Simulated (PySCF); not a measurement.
Computed properties of Te(I)(OMe) (CH₃IOTe), SMILES CO[Te]I

CH3IOTe, SMILES [Te](OC)I. The structure is a stationary point at B3LYP-D3(BJ)/def2-SVP. The structure was generated by enumeration, and PubChem lists no compound with its InChIKey, so it may never have been made. The def2 effective core potentials stand for the cores of I, Te; spin–orbit coupling is left out. One conformer was computed; it need not be the lowest. All values are computed for the isolated molecule unless a solvent is named; none is compared with measurement here.

**Structure.** All 15 harmonic modes at B3LYP-D3(BJ)/def2-SVP (PySCF) are real, so it is a minimum. With heavy atoms numbered as in [Te:1]([I:2])[O:3][CH3:4], the shortest bond between them is O3–C4 at 1.416 Å and the longest Te1–I2 at 2.754 Å.

**Vibrations.** The strongest infrared lines (harmonic, unscaled, degenerate partners summed) lie at 1064 cm⁻¹ (125 km/mol, O 50 %, C 46 %), 2990 cm⁻¹ (62 km/mol, H 98 %), 548 cm⁻¹ (43 km/mol, O 76 %, Te 11 %). The softest mode is at 69 cm⁻¹ and the zero-point energy is 26.3 kcal/mol.

**Electronic structure.** M06-2X/def2-TZVP (PySCF) places the frontier levels at -7.52 and -2.04 eV, a gap of 5.48 eV, and gives a dipole moment of 1.59 D and a mean polarisability of 86.5 bohr³. PBE/def2-TZVP (PySCF) at the same geometry gives -5.24 and -3.52 eV, so its gap is 3.76 eV narrower. An orbital gap is neither the optical nor the fundamental gap.

**Excitations.** TDA-PBE0/def2-SVPD (PySCF) has S1 at 2.09 eV (594 nm, f = 0.001, dark); the most intense of the 10 singlets computed lies at 5.05 eV (f = 0.06). T1 (TDA) is at 1.44 eV, 0.65 eV under S1. TDA-PBE/def2-SVPD (PySCF) puts S1 at 1.95 eV.
